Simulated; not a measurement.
**Nudged elastic band run: F2GeH7NO2Si**

Input:

```yaml
crystal:
  periodic: [false, false, false]
  atoms:
    - { symbol: Ge, position_ang: [-0.526564, 0.807363, 0.141513] }
    - { symbol: F, position_ang: [-0.754917, 0.31732, 1.760765] }
    - { symbol: F, position_ang: [0.681032, 1.993367, 0.258096] }
    - { symbol: O, position_ang: [-1.952101, 1.535851, -0.477686] }
    - { symbol: H, position_ang: [-2.40693, 1.079318, -1.17086] }
    - { symbol: O, position_ang: [-0.034377, -0.54589, -0.781196] }
    - { symbol: H, position_ang: [0.47926, -1.197032, -0.297157] }
    - { symbol: "N", position_ang: [1.299738, -2.264225, 1.185507] }
    - { symbol: H, position_ang: [0.869426, -3.164402, 1.058118] }
    - { symbol: Si, position_ang: [3.05189, -2.244832, 1.226988] }
    - { symbol: H, position_ang: [3.626969, -2.96251, 2.3914] }
    - { symbol: H, position_ang: [3.532302, -2.899313, -0.008812] }
    - { symbol: H, position_ang: [3.487012, -0.833792, 1.278163] }
    - { symbol: H, position_ang: [0.82686, -1.792524, 1.939163] }
basis:
  gaussian: { orbitals: def2-SVP }
hamiltonian:
  xc: hf
neb:
  order_check: false
  images: 7
  f_tol: 0.05
  max_iterations: 60
  final_atoms:
    - { symbol: Ge, position_ang: [0.37867111, -0.43566185, -0.46866589] }
    - { symbol: F, position_ang: [-0.74017002, -0.62618144, 2.60339155] }
    - { symbol: F, position_ang: [1.53673689, 0.05383292, -1.62715881] }
    - { symbol: O, position_ang: [-0.14244494, 1.04053799, 0.25475107] }
    - { symbol: H, position_ang: [-0.56680519, 0.96039034, 1.09954605] }
    - { symbol: O, position_ang: [-0.85576793, -1.33621948, -1.28222267] }
    - { symbol: H, position_ang: [-1.31784887, -0.92604515, -1.99817242] }
    - { symbol: "N", position_ang: [1.1036015, -1.59233989, 0.72667242] }
    - { symbol: H, position_ang: [0.83870297, -2.5394295, 0.50144117] }
    - { symbol: Si, position_ang: [2.69727546, -1.44389895, 1.47060518] }
    - { symbol: H, position_ang: [3.76508768, -1.99667927, 0.61066076] }
    - { symbol: H, position_ang: [2.92710375, -0.00581534, 1.70743978] }
    - { symbol: H, position_ang: [2.6840919, -2.18438453, 2.75041471] }
    - { symbol: H, position_ang: [-0.12863429, -1.13940684, 2.15529911] }
  initial_path:
    images:
      - { positions_ang: [[-0.526564, 0.807363, 0.141513], [-0.754917, 0.31732, 1.760765], [0.681032, 1.993367, 0.258096], [-1.952101, 1.535851, -0.477686], [-2.40693, 1.079318, -1.17086], [-0.034377, -0.54589, -0.781196], [0.47926, -1.197032, -0.297157], [1.299738, -2.264225, 1.185507], [0.869426, -3.164402, 1.058118], [3.05189, -2.244832, 1.226988], [3.626969, -2.96251, 2.3914], [3.532302, -2.899313, -0.008812], [3.487012, -0.833792, 1.278163], [0.82686, -1.792524, 1.939163]] }
      - { positions_ang: [[-0.39333036, 0.61395442, 0.11651986], [-0.56931481, 0.21805446, 1.83764342], [0.90969998, 1.51075776, 0.06799188], [-1.66924476, 1.52933901, -0.47673227], [-2.24933435, 1.13277484, -1.05756071], [-0.23151962, -0.75298707, -0.74473778], [0.03817571, -1.36823184, -0.19647801], [1.26279396, -2.13706655, 1.05164388], [0.8301144, -3.05259261, 0.93738732], [3.00147971, -2.07813636, 1.24016204], [3.6079102, -2.93523918, 2.08320359], [3.53777197, -2.31486035, 0.11919224], [3.31786001, -0.91952747, 1.62932235], [0.78653796, -1.61754007, 1.89644418]] }
      - { positions_ang: [[-0.26009672, 0.42054585, 0.09152672], [-0.38371263, 0.11878892, 1.91452185], [1.13836797, 1.02814853, -0.12211224], [-1.38638851, 1.52282702, -0.47577854], [-2.09173871, 1.18623168, -0.94426141], [-0.42866224, -0.96008415, -0.70827955], [-0.40290857, -1.53943168, -0.09579903], [1.22584992, -2.0099081, 0.91778076], [0.79080281, -2.94078322, 0.81665663], [2.95106942, -1.91144071, 1.25333608], [3.5888514, -2.90796836, 1.77500717], [3.54324193, -1.7304077, 0.24719648], [3.14870802, -1.00526294, 1.98048171], [0.74621592, -1.44255614, 1.85372537]] }
      - { positions_ang: [[-0.12686308, 0.22713727, 0.06653358], [-0.19811044, 0.01952338, 1.99140027], [1.36703595, 0.54553929, -0.31221636], [-1.10353227, 1.51631503, -0.47482481], [-1.93414306, 1.23968852, -0.83096212], [-0.62580487, -1.16718122, -0.67182133], [-0.84399286, -1.71063152, 0.00487996], [1.18890588, -1.88274965, 0.78391764], [0.75149121, -2.82897383, 0.69592595], [2.90065912, -1.74474507, 1.26651012], [3.5697926, -2.88069755, 1.46681076], [3.5487119, -1.14595505, 0.37520072], [2.97955604, -1.09099841, 2.33164106], [0.70589387, -1.26757221, 1.81100655]] }
      - { positions_ang: [[0.00637056, 0.0337287, 0.04154044], [-0.01250826, -0.07974216, 2.0682787], [1.59570394, 0.06293005, -0.50232049], [-0.82067602, 1.50980304, -0.47387108], [-1.77654742, 1.29314536, -0.71766282], [-0.82294749, -1.3742783, -0.6353631], [-1.28507715, -1.88183136, 0.10555895], [1.15196184, -1.7555912, 0.65005452], [0.71217961, -2.71716444, 0.57519527], [2.85024883, -1.57804942, 1.27968416], [3.55073381, -2.85342673, 1.15861434], [3.55418187, -0.5615024, 0.50320495], [2.81040405, -1.17673387, 2.68280042], [0.66557183, -1.09258828, 1.76828774]] }
      - { positions_ang: [[0.0994457, -0.08361894, -0.08601114], [-0.1944237, -0.21635198, 2.20205691], [1.58096217, 0.06065577, -0.78353007], [-0.65111825, 1.39248678, -0.29171554], [-1.47411186, 1.2099566, -0.26336061], [-0.8311526, -1.36476359, -0.79707799], [-1.29327008, -1.6428848, -0.4203739], [1.13987175, -1.71477837, 0.66920899], [0.74381045, -2.6727307, 0.55675674], [2.81200549, -1.5445118, 1.32741441], [3.60432227, -2.63923986, 1.02162595], [3.39741234, -0.42258063, 0.80426366], [2.77882601, -1.42864654, 2.69970399], [0.4670203, -1.10429292, 1.86504058]] }
      - { positions_ang: [[0.19252084, -0.20096657, -0.21356272], [-0.37633914, -0.3529618, 2.33583512], [1.56622041, 0.05838149, -1.06473965], [-0.48156048, 1.27517051, -0.10956], [-1.17167631, 1.12676785, 0.19094161], [-0.83935771, -1.35524889, -0.95879288], [-1.30146301, -1.40393825, -0.94630674], [1.12778167, -1.67396554, 0.68836347], [0.77544129, -2.62829697, 0.53831822], [2.77376214, -1.51097419, 1.37514467], [3.65791074, -2.425053, 0.88463755], [3.24064281, -0.28365887, 1.10532237], [2.74724797, -1.6805592, 2.71660756], [0.26846877, -1.11599756, 1.96179342]] }
      - { positions_ang: [[0.28559597, -0.31831421, -0.34111431], [-0.55825458, -0.48957162, 2.46961334], [1.55147865, 0.0561072, -1.34594923], [-0.31200271, 1.15785425, 0.07259553], [-0.86924075, 1.04357909, 0.64524383], [-0.84756282, -1.34573418, -1.12050778], [-1.30965594, -1.1649917, -1.47223958], [1.11569158, -1.63315272, 0.70751794], [0.80707213, -2.58386324, 0.51987969], [2.7355188, -1.47743657, 1.42287492], [3.71149921, -2.21086614, 0.74764916], [3.08387328, -0.1447371, 1.40638107], [2.71566994, -1.93247187, 2.73351114], [0.06991724, -1.1277022, 2.05854627]] }
      - { positions_ang: [[0.37867111, -0.43566185, -0.46866589], [-0.74017002, -0.62618144, 2.60339155], [1.53673689, 0.05383292, -1.62715881], [-0.14244494, 1.04053799, 0.25475107], [-0.56680519, 0.96039034, 1.09954605], [-0.85576793, -1.33621948, -1.28222267], [-1.31784887, -0.92604515, -1.99817242], [1.1036015, -1.59233989, 0.72667242], [0.83870297, -2.5394295, 0.50144117], [2.69727546, -1.44389895, 1.47060518], [3.76508768, -1.99667927, 0.61066076], [2.92710375, -0.00581534, 1.70743978], [2.6840919, -2.18438453, 2.75041471], [-0.12863429, -1.13940684, 2.15529911]] }
```

Command:

```bash
$ dft run input.yaml --threads 4 --pin off --max-ram 5120MiB --backend cpu --events-out ev --progress --plain --runs-dir out
```

Output, in part (warnings, iteration lines, the closing report on the highest movable image, with atoms numbered from 0):

```
NEB end point (image 0): max|allowed force component| = 2.596e-2 eV/Å (the criterion of neb.relax_end_points is 1.000e-2)
NEB end point (image 8): max|allowed force component| = 2.089e-2 eV/Å (the criterion of neb.relax_end_points is 1.000e-2)
NEB iter   1: max|band force component| = 2.236e2 eV/Å  barrier→ = 33.4320 eV  barrier← = 33.0165 eV  Δτ_max = 0.2000 Å  (320 SCF iters)
NEB iter   2: max|band force component| = 2.835e1 eV/Å  barrier→ = 4.2787 eV  barrier← = 3.8631 eV  Δτ_max = 0.2000 Å  (255 SCF iters)
NEB iter   3: max|band force component| = 1.983e1 eV/Å  barrier→ = 2.9990 eV  barrier← = 2.5834 eV  Δτ_max = 0.2000 Å  (238 SCF iters)
NEB iter   4: max|band force component| = 1.014e1 eV/Å  barrier→ = 2.2014 eV  barrier← = 1.7858 eV  Δτ_max = 0.1993 Å  (229 SCF iters)
NEB iter   5: max|band force component| = 4.308e0 eV/Å  barrier→ = 2.1116 eV  barrier← = 1.6961 eV  Δτ_max = 0.2000 Å  (228 SCF iters)
NEB iter   6: max|band force component| = 1.491e0 eV/Å  barrier→ = 1.9691 eV  barrier← = 1.5536 eV  Δτ_max = 0.2000 Å  (226 SCF iters)
NEB iter   7: max|band force component| = 1.007e0 eV/Å  barrier→ = 1.8144 eV  barrier← = 1.3989 eV  Δτ_max = 0.2000 Å  (228 SCF iters)
NEB iter   8: max|band force component| = 8.333e-1 eV/Å  barrier→ = 1.6754 eV  barrier← = 1.2599 eV  Δτ_max = 0.2000 Å  (227 SCF iters)
NEB iter   9: max|band force component| = 6.736e-1 eV/Å  barrier→ = 1.5102 eV  barrier← = 1.0946 eV  Δτ_max = 0.2000 Å  (224 SCF iters)
NEB iter  10: max|band force component| = 7.297e-1 eV/Å  barrier→ = 1.3707 eV  barrier← = 0.9551 eV  Δτ_max = 0.1009 Å  (223 SCF iters)
NEB iter  11: max|band force component| = 1.111e0 eV/Å  barrier→ = 1.2756 eV  barrier← = 0.8600 eV  Δτ_max = 0.0502 Å  (228 SCF iters)
NEB iter  12: max|band force component| = 1.392e0 eV/Å  barrier→ = 1.1522 eV  barrier← = 0.7366 eV  Δτ_max = 0.0251 Å  (233 SCF iters)
NEB iter  13: max|band force component| = 1.207e0 eV/Å  barrier→ = 1.0824 eV  barrier← = 0.6669 eV  Δτ_max = 0.0503 Å  (227 SCF iters)
NEB iter  14: max|band force component| = 8.397e-1 eV/Å  barrier→ = 0.9940 eV  barrier← = 0.5785 eV  Δτ_max = 0.0502 Å  (233 SCF iters)
NEB iter  15: max|band force component| = 7.917e-1 eV/Å  barrier→ = 0.8757 eV  barrier← = 0.4601 eV  Δτ_max = 0.0502 Å  (224 SCF iters)
NEB iter  16: max|band force component| = 5.771e-1 eV/Å  barrier→ = 0.7862 eV  barrier← = 0.3706 eV  Δτ_max = 0.1011 Å  (232 SCF iters)
NEB iter  17: max|band force component| = 7.205e-1 eV/Å  barrier→ = 0.6369 eV  barrier← = 0.2214 eV  Δτ_max = 0.0501 Å  (229 SCF iters)
NEB iter  18: max|band force component| = 2.654e-1 eV/Å  barrier→ = 0.5934 eV  barrier← = 0.1778 eV  CI = image 5  Δτ_max = 0.0502 Å  (234 SCF iters)
NEB iter  19: max|band force component| = 5.679e-1 eV/Å  barrier→ = 0.6196 eV  barrier← = 0.2041 eV  CI = image 5  Δτ_max = 0.0501 Å  (236 SCF iters)
NEB iter  20: max|band force component| = 6.124e-1 eV/Å  barrier→ = 0.6511 eV  barrier← = 0.2355 eV  CI = image 5  Δτ_max = 0.1002 Å  (228 SCF iters)
NEB iter  21: max|band force component| = 8.054e-1 eV/Å  barrier→ = 0.7662 eV  barrier← = 0.3507 eV  CI = image 5  Δτ_max = 0.1988 Å  (231 SCF iters)
NEB iter  22: max|band force component| = 1.073e0 eV/Å  barrier→ = 0.9859 eV  barrier← = 0.5704 eV  CI = image 5  Δτ_max = 0.2000 Å  (226 SCF iters)
NEB iter  23: max|band force component| = 8.372e-1 eV/Å  barrier→ = 1.1954 eV  barrier← = 0.7799 eV  CI = image 5  Δτ_max = 0.1009 Å  (228 SCF iters)
NEB iter  24: max|band force component| = 6.810e-1 eV/Å  barrier→ = 1.2723 eV  barrier← = 0.8567 eV  CI = image 5  Δτ_max = 0.1014 Å  (232 SCF iters)
NEB iter  25: max|band force component| = 4.037e-1 eV/Å  barrier→ = 1.3233 eV  barrier← = 0.9078 eV  CI = image 5  Δτ_max = 0.1014 Å  (233 SCF iters)
NEB iter  26: max|band force component| = 3.192e-1 eV/Å  barrier→ = 1.2754 eV  barrier← = 0.8599 eV  CI = image 5  Δτ_max = 0.1009 Å  (231 SCF iters)
NEB iter  27: max|band force component| = 4.424e-1 eV/Å  barrier→ = 1.2492 eV  barrier← = 0.8337 eV  CI = image 5  Δτ_max = 0.0501 Å  (233 SCF iters)
NEB iter  28: max|band force component| = 3.919e-1 eV/Å  barrier→ = 1.2352 eV  barrier← = 0.8197 eV  CI = image 5  Δτ_max = 0.0500 Å  (236 SCF iters)
NEB iter  29: max|band force component| = 3.011e-1 eV/Å  barrier→ = 1.2266 eV  barrier← = 0.8111 eV  CI = image 5  Δτ_max = 0.0996 Å  (234 SCF iters)
NEB iter  30: max|band force component| = 1.917e-1 eV/Å  barrier→ = 1.2166 eV  barrier← = 0.8010 eV  CI = image 5  Δτ_max = 0.1000 Å  (228 SCF iters)
NEB iter  31: max|band force component| = 3.788e-1 eV/Å  barrier→ = 1.2125 eV  barrier← = 0.7970 eV  CI = image 5  Δτ_max = 0.0501 Å  (229 SCF iters)
NEB iter  32: max|band force component| = 2.131e-1 eV/Å  barrier→ = 1.2103 eV  barrier← = 0.7947 eV  CI = image 5  Δτ_max = 0.0996 Å  (236 SCF iters)
NEB iter  33: max|band force component| = 3.828e-1 eV/Å  barrier→ = 1.2084 eV  barrier← = 0.7928 eV  CI = image 5  Δτ_max = 0.0503 Å  (234 SCF iters)
NEB iter  34: max|band force component| = 1.832e-1 eV/Å  barrier→ = 1.2075 eV  barrier← = 0.7920 eV  CI = image 5  Δτ_max = 0.0981 Å  (236 SCF iters)
NEB iter  35: max|band force component| = 1.154e-1 eV/Å  barrier→ = 1.2070 eV  barrier← = 0.7914 eV  CI = image 5  Δτ_max = 0.1001 Å  (224 SCF iters)
NEB iter  36: max|band force component| = 1.868e-1 eV/Å  barrier→ = 1.2065 eV  barrier← = 0.7910 eV  CI = image 5  Δτ_max = 0.0503 Å  (225 SCF iters)
NEB iter  37: max|band force component| = 1.358e-1 eV/Å  barrier→ = 1.2062 eV  barrier← = 0.7906 eV  CI = image 5  Δτ_max = 0.0505 Å  (229 SCF iters)
NEB iter  38: max|band force component| = 1.474e-1 eV/Å  barrier→ = 1.2060 eV  barrier← = 0.7904 eV  CI = image 5  Δτ_max = 0.0250 Å  (216 SCF iters)
NEB iter  39: max|band force component| = 1.287e-1 eV/Å  barrier→ = 1.2059 eV  barrier← = 0.7903 eV  CI = image 5  Δτ_max = 0.0251 Å  (220 SCF iters)
NEB iter  40: max|band force component| = 1.107e-1 eV/Å  barrier→ = 1.2058 eV  barrier← = 0.7903 eV  CI = image 5  Δτ_max = 0.0251 Å  (199 SCF iters)
NEB iter  41: max|band force component| = 7.614e-2 eV/Å  barrier→ = 1.2058 eV  barrier← = 0.7902 eV  CI = image 5  Δτ_max = 0.0251 Å  (196 SCF iters)
NEB iter  42: max|band force component| = 4.696e-2 eV/Å  barrier→ = 1.2058 eV  barrier← = 0.7902 eV  CI = image 5  Δτ_max = 0.0000 Å  (441 SCF iters)
Total energy: -75399.09155345 eV, -2770.8655072495 hartree
Atom 0 at     0.218747    -0.340218    -0.339256 Å, force    -0.000764    -0.000349     0.000943 eV/Å
Atom 1 at    -0.902275    -1.139426     1.518424 Å, force    -0.003400     0.002639     0.000152 eV/Å
Atom 2 at     1.335640     0.029863    -1.580960 Å, force    -0.000069    -0.000029    -0.000088 eV/Å
Atom 3 at     0.060388     1.156011     0.496329 Å, force     0.001168     0.002304    -0.000403 eV/Å
Atom 4 at    -0.513057     1.087640     1.248181 Å, force    -0.000464    -0.001713     0.000150 eV/Å
Atom 5 at    -1.074993    -1.107788    -1.177011 Å, force    -0.000331    -0.000852    -0.001227 eV/Å
Atom 6 at    -1.763865    -1.388485    -0.589055 Å, force     0.000204     0.000186     0.000480 eV/Å
Atom 7 at     1.197461    -1.618676     0.687295 Å, force    -0.003699    -0.000943     0.001429 eV/Å
Atom 8 at     1.243893    -2.490246     0.177102 Å, force     0.001047     0.000028    -0.000043 eV/Å
Atom 9 at     2.751387    -1.250074     1.515206 Å, force     0.000450    -0.000319    -0.000676 eV/Å
Atom 10 at     2.999028    -2.339444     2.478917 Å, force    -0.000068    -0.000052    -0.000046 eV/Å
Atom 11 at     3.829603    -1.196853     0.512977 Å, force    -0.000010     0.000590     0.000068 eV/Å
Atom 12 at     2.575891     0.041614     2.195666 Å, force    -0.000192    -0.000320     0.000620 eV/Å
Atom 13 at     0.221753    -1.615219     1.360188 Å, force     0.006126    -0.001170    -0.001359 eV/Å
Dipole moment:     0.409062    -0.579962     0.532023 e Å
```

The forces met the threshold. A vibrational analysis at the climbing image gives one clearly imaginary mode, 1102i cm⁻¹: a first-order saddle point. The orbitals stay closed-shell, which can raise the energy where a bond breaks towards radicals; this wasn't checked here.

Final band (atoms are numbered from 1 in the order of the input):

| image | path coordinate (Å) | energy (eV) | Ge1–F2 (Å) | N8–H14 (Å) | Ge1–N8 (Å) |
| --- | --- | --- | --- | --- | --- |
| 0 | 0.00 | 0.00 | 1.71 | 1.01 | 3.72 |
| 1 | 2.09 | 0.04 | 1.71 | 1.01 | 3.56 |
| 2 | 4.17 | 0.12 | 1.71 | 1.01 | 3.12 |
| 3 | 6.26 | 0.16 | 1.75 | 1.01 | 2.17 |
| 4 | 8.35 | 0.26 | 1.80 | 1.01 | 2.04 |
| 5 | 10.43 | 1.21 | 2.31 | 1.19 | 1.91 |
| 6 | 12.63 | 0.51 | 3.09 | 1.95 | 1.82 |
| 7 | 14.84 | 0.47 | 3.17 | 1.99 | 1.81 |
| 8 | 17.04 | 0.42 | 3.28 | 1.94 | 1.81 |

The run took 12 min on 4 threads of Arm Neoverse V2, on a shared host, peak memory 0.53 GiB.
